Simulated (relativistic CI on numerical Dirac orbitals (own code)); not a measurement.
# Calculated levels, Md XCIX

Method of calculation: Dirac-Coulomb-Breit CI, separate exchange-only KLI orbitals for each configuration, QED by a radiative potential, unscaled Slater integrals (own radial code, finite nucleus).

Configuration list (outside the closed core 1s2): 2s, 2p, 3s, 3p, 3d, 4s, 4p, 4d, 4f, 5s, 5p, 5d, 5f, 5g, 6s, 6p, 6d. Levels of other configurations are missing.

The lowest level is 2s ²S1/2, with 100 % of that term; Hund's rules for 2s give ²S with J = 1/2, in agreement.

| No. | Configuration | Term | J | E (eV) | % | jj configuration (%) |
| --- | --- | --- | --- | --- | --- | --- |
| 1 | 2s | ²S | 1/2 | 0.0 | 100 | 2s (100) |
| 2 | 2p | ²P° | 1/2 | 326.2 | 100 | 2p1/2 (100) |
| 3 | 2p | ²P° | 3/2 | 7012.6 | 100 | 2p3/2 (100) |
| 4 | 3s | ²S | 1/2 | 23934.7 | 100 | 3s (100) |
| 5 | 3p | ²P° | 1/2 | 24015.5 | 100 | 3p1/2 (100) |
| 6 | 3p | ²P° | 3/2 | 26016.4 | 100 | 3p3/2 (100) |
| 7 | 3d | ²D | 3/2 | 26024.9 | 100 | 3d3/2 (100) |
| 8 | 3d | ²D | 5/2 | 26498.2 | 100 | 3d5/2 (100) |
| 9 | 4s | ²S | 1/2 | 31969.3 | 100 | 4s (100) |
| 10 | 4p | ²P° | 1/2 | 32000.6 | 100 | 4p1/2 (100) |
| 11 | 4p | ²P° | 3/2 | 32831.9 | 100 | 4p3/2 (100) |
| 12 | 4d | ²D | 3/2 | 32835.8 | 100 | 4d3/2 (100) |
| 13 | 4f | ²F° | 5/2 | 33037.3 | 100 | 4f5/2 (100) |
| 14 | 4d | ²D | 5/2 | 33037.7 | 100 | 4d5/2 (100) |
| 15 | 4f | ²F° | 7/2 | 33132.1 | 100 | 4f7/2 (100) |
| 16 | 5s | ²S | 1/2 | 35556.3 | 100 | 5s (100) |
| 17 | 5p | ²P° | 1/2 | 35571.5 | 100 | 5p1/2 (100) |
| 18 | 5p | ²P° | 3/2 | 35990.6 | 100 | 5p3/2 (100) |
| 19 | 5d | ²D | 3/2 | 35992.7 | 100 | 5d3/2 (100) |
| 20 | 5f | ²F° | 5/2 | 36096.0 | 100 | 5f5/2 (100) |
| 21 | 5d | ²D | 5/2 | 36096.2 | 100 | 5d5/2 (100) |
| 22 | 5g | ²G | 7/2 | 36144.8 | 100 | 5g7/2 (100) |
| 23 | 5f | ²F° | 7/2 | 36144.9 | 100 | 5f7/2 (100) |
| 24 | 5g | ²G | 9/2 | 36173.4 | 100 | 5g9/2 (100) |
| 25 | 6s | ²S | 1/2 | 37453.1 | 100 | 6s (100) |
| 26 | 6p | ²P° | 1/2 | 37461.6 | 100 | 6p1/2 (100) |
| 27 | 6p | ²P° | 3/2 | 37701.1 | 100 | 6p3/2 (100) |
| 28 | 6d | ²D | 3/2 | 37702.3 | 100 | 6d3/2 (100) |
| 29 | 6d | ²D | 5/2 | 37762.1 | 100 | 6d5/2 (100) |

Energies count from the lowest computed level; ° marks odd parity. Filled j subshells are mostly left out of the jj labels.

The mean weight of the leading LS term, summed over parents, in these 29 levels is 100 %, and that of the leading jj configuration (from the same eigenvectors) 100 %.

At this charge energies of transitions that change n are usually good to better than 1 %, and those within a shell (Δn = 0) to a few per cent.

Run time: the calculation behind this took 0.91 s of wall time on one thread (processor not recorded).
